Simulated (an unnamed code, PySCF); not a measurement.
Energy difference R1 → P1, each structure at its B3LYP-D3(BJ)/def2-TZVP stationary point, reached from a drawn start; harmonic modes at that level show minima.
R1, FGe2H7O (SMILES F.[GeH3][O][GeH3]) (charge 0, multiplicity 1, Z-matrix in Å and degrees):
```
O
Ge 1 1.8034
Ge 1 1.8034 2 127.41
H 3 1.5298 1 104.89 2 -179.86
H 2 1.5299 1 104.90 3 179.82
H 2 1.5384 5 112.68 1 -116.90
H 3 1.5384 4 112.68 1 116.90
H 2 1.5384 5 112.68 6 -126.22
H 3 1.5384 4 112.68 7 126.23
H 1 1.6168 2 116.30 5 -0.42
F 10 0.9523 3 146.20 4 0.44
```
P1, FGe2H7O (SMILES [F][GeH3].[OH][GeH3]) (charge 0, multiplicity 1):
```xyz
11

Ge    -1.49292    -0.70008     1.48877
H     -0.97384    -1.66508     0.42000
H     -2.53769     0.29241     0.97669
H     -1.92618    -1.41872     2.77419
F     -0.09557     0.26911     1.98707
Ge     1.40086     0.37598    -1.61652
H      2.73392     1.12982    -1.44345
H      0.89633     0.45187    -3.06249
H      1.56269    -1.08883    -1.15959
O      0.11385     1.17025    -0.65478
H      0.31854     1.18317     0.29010
```

```csv
level,reaction energy (kcal/mol),minus CCSD(T)/aug-cc-pVTZ
HF/aug-cc-pVTZ,-3.06,-2.31
SVWN5/def2-TZVPPD,1.88,2.62
PBE-D3(BJ)/def2-TZVPPD,-0.49,0.26
BLYP-D3(BJ)/def2-TZVPPD,-0.99,-0.25
BLYP-D4/def2-TZVPPD,-1.04,-0.29
revPBE-D3(BJ)/def2-TZVPPD,-0.82,-0.07
revPBE-D4/def2-TZVPPD,-0.64,0.10
B3LYP/def2-TZVPPD,-1.53,-0.79
B3LYP-D4/def2-TZVPPD,-0.78,-0.04
CAM-B3LYP-D3(BJ)/def2-TZVPPD,-0.77,-0.03
wB97X-V/def2-TZVPPD,-1.25,-0.50
SCS-MP2/aug-cc-pVDZ,-2.47,-1.73
CCSD(T)/aug-cc-pVDZ,-2.34,-1.59
CCSD(T)/aug-cc-pVTZ,-0.75,0.00
```

 The comparison column counts from a level with limits of its own.

P less R. No zero-point or thermal terms; no spin–orbit coupling. One arrangement of each flexible species, with no search for the lowest. No counterpoise correction.

Correlated levels freeze the cores. In cc and def2 sets filled d and f shells under p-block atoms count as core.

Run with the unnamed code; PySCF for the D3/D4 terms. All values are computed, each at the level named.
